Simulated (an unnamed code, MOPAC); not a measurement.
Si29H30(Cl)6 nanodot, groups spread as far apart as possible, neutral singlet in the gas phase. 

Z-matrix (Å, degrees):
```
Si
Si 1 2.3463
Si 1 2.3463 2 109.53
Si 1 2.3479 2 109.54 3 -119.48
Si 1 2.3479 2 108.98 3 119.83
Si 2 2.3517 1 108.24 3 59.96
Cl 6 2.1130 2 105.86 1 179.64
Si 3 2.3517 1 108.24 2 59.96
Cl 8 2.1130 3 105.86 1 179.64
Si 4 2.3543 1 108.81 2 -59.93
Cl 10 2.1073 4 107.91 1 179.29
Si 5 2.3543 1 108.81 2 -179.74
Cl 12 2.1073 5 107.91 1 179.29
Si 4 2.3545 1 110.52 2 60.37
H 14 1.5087 4 108.60 1 -179.98
Si 5 2.3545 1 110.52 2 -59.44
H 16 1.5087 5 108.60 1 -179.98
Si 4 2.3552 1 108.43 2 -179.67
Cl 18 2.1077 4 107.79 1 -179.36
Si 5 2.3552 1 108.43 2 60.52
Cl 20 2.1077 5 107.79 1 -179.36
Si 3 2.3554 1 110.28 2 179.02
H 22 1.5096 3 109.00 1 -179.66
Si 2 2.3554 1 110.28 3 179.02
H 24 1.5096 2 109.00 1 -179.66
Si 3 2.3567 1 110.17 2 -59.95
H 26 1.5100 3 108.44 1 179.70
Si 2 2.3567 1 110.17 3 -59.95
H 28 1.5100 2 108.44 1 179.70
Si 6 2.3571 7 109.82 2 -123.09
H 30 1.5018 6 112.24 7 48.85
H 30 1.5093 31 108.42 6 118.15
Si 8 2.3571 9 109.82 3 -123.09
H 33 1.5018 8 112.24 9 48.85
H 33 1.5093 34 108.42 31 -178.98
Si 10 2.3578 11 108.61 4 123.11
H 36 1.5014 10 111.87 11 -49.07
H 36 1.5095 37 108.41 10 -117.52
Si 12 2.3578 13 108.60 5 123.11
H 39 1.5014 12 111.87 13 -49.08
H 39 1.5095 40 108.41 12 -117.52
Si 20 2.3584 21 108.58 5 -122.98
H 42 1.5018 20 111.64 21 49.55
H 42 1.5096 43 108.41 20 117.39
Si 18 2.3584 19 108.58 4 -122.98
H 45 1.5018 18 111.64 19 49.55
H 45 1.5096 46 108.41 18 117.39
Si 6 2.3589 7 109.77 2 123.26
H 48 1.5018 6 112.06 7 -48.35
H 48 1.5094 49 108.33 37 179.69
Si 8 2.3589 9 109.77 3 123.26
H 51 1.5018 8 112.06 9 -48.35
H 51 1.5094 52 108.33 40 179.69
Si 16 2.3611 17 110.70 5 123.86
H 54 1.5027 16 112.34 17 -49.25
H 54 1.5102 55 108.01 43 -179.45
Si 14 2.3611 15 110.70 4 123.86
H 57 1.5027 14 112.34 15 -49.25
H 57 1.5102 58 108.01 46 -179.45
Si 12 2.3613 13 109.95 5 -123.76
H 60 1.5008 12 112.67 13 51.36
H 60 1.5084 61 108.79 12 119.22
Si 10 2.3613 11 109.95 4 -123.76
H 63 1.5008 10 112.67 11 51.36
H 63 1.5084 64 108.79 61 -179.05
```
Charge 0, multiplicity 1.

All levels are single points at this geometry (PBE-D3(BJ)/def2-SVP); Pople sets use spherical d functions. Orbital energies aren't observables, and empty levels follow the basis.

PM3 in MOPAC gives HOMO (eV) = -8.68.

Q: Estimate the HOMO (eV) from each of these levels: PBE-D3(BJ)/def2-SVP in the unnamed code; PBE0-D3(BJ)/def2-SVP in the unnamed code; AM1 in MOPAC; PM6 in MOPAC; PM7 in MOPAC.

A: 
| level | HOMO (eV) |
|---|---|
| PBE-D3(BJ)/def2-SVP in the unnamed code | -6.32 |
| PBE0-D3(BJ)/def2-SVP in the unnamed code | -7.36 |
| AM1 in MOPAC | -9.97 |
| PM6 in MOPAC | -8.40 |
| PM7 in MOPAC | -10.01 |
